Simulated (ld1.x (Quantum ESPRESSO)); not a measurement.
neodymium: RRKJ pseudisation with LDA (PZ), fully relativistic reference atom.

neodymium, norm-conserving RRKJ (Kleinman–Bylander form), made with ld1.x (Quantum ESPRESSO) 7.5 (LDA (PZ), fully relativistic). Core [Kr] 4d10, reference 4f3 5s2 5p6 5d1 6s2 6p0. Waves: 5s (bound): rc 1.85 bohr; 5p (bound): rc 2.45 bohr; 5d (bound): rc 3.75 bohr; 4f (bound): rc 0.85 bohr. Local part: all-electron potential smoothed inside 1.75 bohr (lloc = -1). Core correction: a·sin(br)/r model core, default radius (core density twice the valence density). rho0 = 0.01.

Open shells are filled in proportion to 2j + 1 (rel_dist='average').

Occupied shells without a wave of their own: 6s. They enter only through the test configuration that unscreens the potential, and ld1.x also counts them in the model core charge.

All-electron outer shells of the reference configuration (LDA (PZ), scalar-relativistic, ld1.x):

```
shell  level (eV)  outermost node (bohr)  outermost maximum (bohr)
   4p     -232.24                   0.32                      0.59
   4d     -123.04                   0.29                      0.62
   5s      -43.83                   0.72                      1.31
   5p      -24.75                   0.77                      1.46
   4f       -7.12                      –                      0.65
   6s       -4.01                   1.73                      3.55
   5d       -3.06                   0.87                      2.10
   6p       -1.41                   2.07                      4.74
```

(1) Tests: 4f4 5s2 5p6 5d0 6s2 6p0; 4f4 5s2 5p6 5d0 6s1 6p0; 4f4 5s2 5p6 5d0 6s0 6p0; 4f2 5s2 5p6 5d0 6s0 6p0; 4f4 5s2 5p5 5d0 6s2 6p0; 4f3 5s2 5p6 5d0 6s0 6p0; 4f4 5s1 5p6 5d0 6s2 6p0. Which has the largest error in its energy relative to the reference configuration, and how large is it?

Results:

(1) 4f2 5s2 5p6 5d0 6s0 6p0, with -3233 meV (all-electron minus pseudo) on +78.22 eV.

A Bessel basis up to 400 Ry misses an occupied level by 0.05 Ry, so cutoffs and ghosts were not judged. ld1.x takes every shell without a wave as core, so the model core holds the 6s electrons as well and exchange and correlation see them twice. This cancels in the reference configuration, but the file is broken for other ones, and its errors say nothing about a proper core correction.

Cost: the calculation behind this took 3.6 s of wall time on one thread (processor not recorded).
